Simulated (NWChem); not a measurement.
System: CH6BFO; SMILES of its parts BF.CO

```xyz
10

B     -0.6087    -0.9101    -0.3053
H     -0.6208    -0.6962    -1.5140
H     -1.6524    -1.2838     0.2109
F      0.5420    -1.4874     0.1585
C      0.5607     1.4567    -0.1359
O     -0.5106     0.6465     0.3423
H      0.4387     1.6789    -1.2068
H      1.4715     0.8662     0.0119
H      0.6154     2.3813     0.4550
H     -1.3661     1.0783     0.2203
```
Atoms are numbered in this order, from 1.

Results from NWChem. Medium grid unless said otherwise, to which SCAN and Minnesota functionals are sensitive. All runs use the structure optimised with PBE0/def2-SVP. Hybrids' shares of exact exchange are those that their runs print; pure functionals count as 0. The functionals differ in more than this share.

| row | share of exact exchange | orbital gap (eV) |
|---|---|---|
| PBE/def2-SVP | 0.00 | 5.62 |
| BP86/def2-SVP | 0.00 | 5.82 |
| B3LYP/def2-SVP | 0.20 | withheld |
| PBE0/def2-SVP | 0.25 | 8.21 |
| PW6B95/def2-SVP | 0.28 | 8.30 |
| MN15/def2-SVP | 0.44 | 9.86 |
| M06-2X/def2-SVP | 0.54 | 10.39 |

**Question.** Fit a straight line of the last column on the one before it, predict the withheld value, and compare with the run.

**Answer.** 
1. Means of the 6 shown rows: x = 0.252, y = 8.033. Slope Σ(x − x̄)(y − ȳ)/Σ(x − x̄)² = 2.195/0.2461 = 8.920; intercept 5.788.
2. The shown rows scatter about the line by 0.150 (root mean square); the largest residual is -0.21, at M06-2X/def2-SVP.
3. At x = 0.20 (B3LYP/def2-SVP; inside the shown range) the line gives 7.57.
4. The run gives 7.60, +0.03 from the line, 0.2 times the scatter.
